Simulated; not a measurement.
N, 7 electrons, occupied as [He] 2s1.75 2p3.25 (fractional occupations, a model configuration). Calculated with a radial shooting solver on a logarithmic mesh with Libxc functionals: non-relativistic Kohn-Sham, exchange-only PBE, spin-polarised, spherical densities, point nucleus; open shells are filled with parallel spins first.

X-ray form factor f0, the Fourier transform of the density (f0(0) = 7):

sin(theta)/lambda (1/angstrom)  f0 (electrons)
0.05                                     6.764
0.1                                      6.151
0.15                                     5.354
0.2                                      4.547
0.25                                     3.829
0.3                                      3.238
0.4                                      2.425
0.5                                      1.969
0.6                                      1.714
0.8                                      1.445
1                                        1.257
1.25                                     1.035
1.5                                      0.832
2                                        0.518

Cost: the calculation behind this needed 0.06 s of wall time on one thread of Arm Neoverse V2. The host was shared with other jobs, which can slow a run.
